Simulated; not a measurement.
The cluster Be2S2⁺ (the lowest doublet isomer of a short search). The state is a doublet with charge 1. Geometry PBE0-D4/def2-TZVP, basis def2-TZVP.

```xyz
4

Be    0.4226   -0.6159    0.7066
Be   -0.4233    0.6140   -0.7077
S     1.4139    0.0098   -0.8371
S    -1.4132   -0.0079    0.8383
```

```csv
run,HOMO (eV),LUMO (eV)
A,-13.76,-10.82
B,-13.80,-10.68
C,-13.07,-11.49
D,-14.69,-6.99
E,-13.59,-11.01
F,-12.68,-11.63
```

B3LYP takes the VWN-RPA correlation. The structure comes from a short search, and lower isomers may exist.

HOMO and LUMO are taken over both spins.

Question: The runs used B3LYP, HF, PBE, PBE0, r2SCAN, r2SCAN0. Estimate which is which.

Answer: A PBE0 (25 % exact exchange); B r2SCAN0 (25 % exact exchange); C r2SCAN (0 % exact exchange); D HF (100 % exact exchange); E B3LYP (20 % exact exchange); F PBE (0 % exact exchange). Exact exchange lowers occupied and raises empty levels; among semilocal functionals meta-GGAs tend to open the gap a little, and such runs are hard to tell apart. The gap grows from 1.04 eV (PBE) to 7.71 eV (HF). At HF/def2-TZVP the charge 1 doublet is spin-contaminated (final ⟨S²⟩ up to 0.88, 0.75 for a pure state).

Cost: 6 timed runs behind this (inputs of 4 atoms) took 1.1 to 2.7 s of wall time each (median 1.6 s), on 4 threads of Arm Neoverse V1. Of these: PBE0-D4/def2-TZVP single point, 1.8 s. Launch command: `dft run in.yaml --threads 4 --pin off --events-out ev --progress --plain --max-ram 3916MiB`. The hosts were shared with other jobs. The program was a development build.
